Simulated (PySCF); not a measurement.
# LrS(OH): from structure and modes to constants

Method: PySCF, PBE, basis Lr Stuttgart RSC 1997 with ECP60, S def2-SVP, O def2-SVP, H def2-SVP (scalar-relativistic core potentials, no spin–orbit coupling, density fitting).

The singlet minimum has Cs symmetry. Masses (u): Lr 262.10969, S 31.97207, O 15.99492, H 1.00782.

```xyz
4
charge 0 multiplicity 1, angstrom
Lr    0.2119    0.0000    0.0858
S    -1.2908    0.0000   -1.6823
O    -0.7855    0.0000    1.8211
H    -1.7042    0.0000    2.1375
```

Harmonic wavenumbers (cm⁻¹): 131.2 (a', ×1), 402.0 (a', ×1), 414.9 (a', ×1), 452.0 (a'', ×1), 612.1 (a', ×1), 3792.7 (a', ×1).

(1) Find the principal moments of inertia and the rotational constants. What kind of rotor is it?

(2) What is the harmonic zero-point energy?

(3) Find the vibrational entropy and heat capacity at 298.15 K.

## Answers

(1) About the centre of mass I = 54.17, 173.74, 227.9 u Å². With B = 16.8576/I this gives 0.3112, 0.09703, 0.07397 cm⁻¹. The molecule is an asymmetric top with κ = -0.81.

(2) Half the sum of all 6 wavenumbers, 5805/2 = 2902 cm⁻¹, which is 34.7 kJ/mol (1 cm⁻¹ = 0.0119627 kJ/mol).

(3) With u = 1.43878 ω/T, each mode gives S = R[u/(eᵘ−1) − ln(1−e⁻ᵘ)] and C = R u² eᵘ/(eᵘ−1)².
```csv
ω (cm⁻¹),u,S (J/(mol K)),C (J/(mol K))
131.2,0.633,12.25,8.04
402.0,1.940,4.00,6.13
414.9,2.002,3.81,6.02
452.0,2.181,3.30,5.68
612.1,2.954,1.80,4.21
3792.7,18.302,0.00,0.00
```
The sums over all modes are S = 25.2 and C = 30.1 J/(mol K); the softest mode gives 49 % of the entropy.

Only a few start shapes were tried, so a lower isomer may exist. No spin–orbit coupling is included, which matters more the heavier the element.

The PySCF run behind this (4 atoms in its input) took 3.1 min of wall time on 2 threads of AMD EPYC 7R43 (Zen 3). The host was shared, so the time is rough.
